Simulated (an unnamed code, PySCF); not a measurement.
C₂H₄BN₃, SMILES C1=NB(N)N=C1.

The structure is a stationary point at B3LYP-D3(BJ)/def2-SVP. The structure was generated by enumeration, and PubChem lists no compound with its InChIKey, so it may never have been made. The values are those of a single conformer.

Vertical ionisation energy (IE) and electron affinity (EA) in eV. Rows of orbital energies are one-electron estimates. Where ΔSCF, EOM or ADC give a negative EA the extra electron is unbound and the value depends on the basis.

| level | IE | EA |
|---|---|---|
| −ε(HOMO), −ε(LUMO), HF/def2-TZVP (PySCF) | 10.94 | -1.34 |
| −ε(HOMO), −ε(LUMO), PBE/def2-TZVP (PySCF) | 5.99 | 3.46 |
| ΔSCF, CAM-B3LYP/def2-SVPD (unnamed code), final states of multiplicity 2 and 2 | 9.97 | 0.62 |
| ΔSCF, PBE/def2-SVPD (unnamed code), final states of multiplicity 2 and 2 | ___ | ___ |

Task: Some entries are withheld; supply them. (Estimate from the structure and the level; the computed values follow.)

Result: 
- ΔSCF, PBE/def2-SVPD (unnamed code), final states of multiplicity 2 and 2, IE: 9.39
- ΔSCF, PBE/def2-SVPD (unnamed code), final states of multiplicity 2 and 2, EA: 0.65

Task: What vertical singlet–triplet gap does ΔSCF give with CAM-B3LYP/def2-SVPD (unnamed code) and with PBE/def2-SVPD (unnamed code)? (An estimate is asked for; the answer gives what the named calculation found.)

Result: 2.93 and 2.48 eV (triplet above singlet where positive).
